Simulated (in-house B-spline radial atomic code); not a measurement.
Mc. Computed with a B-spline radial atomic code. Model: all-electron spherical atom, spin shells full or empty, radial basis limit, no spin-orbit coupling, Breit or QED, empty-state partial waves extrapolated as (l+1/2)^-4, RPA, G0W0 and static COHSEX of the highest shell as one setting changes (uncorrelated shells keep exact exchange).

Empty levels are discrete states of a finite basis, so the steps are uneven.

Without the two-electron picture change, core correlation of heavy ions comes too large.

Given: element Mc; charge 0; filled core Rn; hamiltonian one-electron scalar X2C; mean-field start PBE; highest l of empty states 9; nuclear rms radius 6.1036 fm; lowest nl shells left uncorrelated 0; highest mean-field shell 7p up; box radius 40 bohr.

Shell: 5f 7 7, 6d 5 5, 7s 1 1, 7p 3 0 (electrons up and down).

```
highest empty level kept (hartree)  RPA correlation energy (hartree)  G0W0 level (eV)  G0W0 minus most complete (meV)  COHSEX level (eV)  linearised minus solved G0W0 (meV)
                                 1                          -0.26832          -7.5064                           580.9            -8.3805                                 -91
                                 2                          -0.52901          -7.6865                           400.8            -8.8389                              -108.4
                               3.5                           -1.0658          -7.8275                           259.9            -9.1972                              -124.8
                                 6                           -1.7549           -7.932                           155.3             -9.471                              -138.5
                                10                           -2.2649           -7.989                            98.4            -9.6358                              -146.7
                                18                                 ?                ?                               ?                  ?                                   ?
                                30                           -3.6044          -8.0505                            36.8            -9.8252                                -156
                                60                           -4.5012          -8.0645                            22.8            -9.8682                              -158.2
                               120                           -5.9548          -8.0773                            10.1             -9.911                              -160.2
                               250                                 ?                ?                               ?                  ?                                   ?
                               600                           -8.6071          -8.0854                             1.9            -9.9446                              -161.5
                              2000                           -9.9889          -8.0873                               0            -9.9524                              -161.8
```

**Question.** What follows for highest empty level kept = 18?

**Answer.** RPA correlation energy -2.9748 hartree; G0W0 level -8.0324 eV; G0W0 minus most complete 54.9 meV; COHSEX level -9.7685 eV; linearised minus solved G0W0 -153.2 meV.

**Question.** What follows for highest empty level kept = 250?

**Answer.** RPA correlation energy -7.2667 hartree; G0W0 level -8.082 eV; G0W0 minus most complete 5.3 meV; COHSEX level -9.9308 eV; linearised minus solved G0W0 -160.9 meV.

Time and hardware: 12 timed runs behind this took 3.8 to 8.6 s of wall time each (median 6.7 s), on one thread of Arm Neoverse V2. The hosts were shared, so the times are rough.
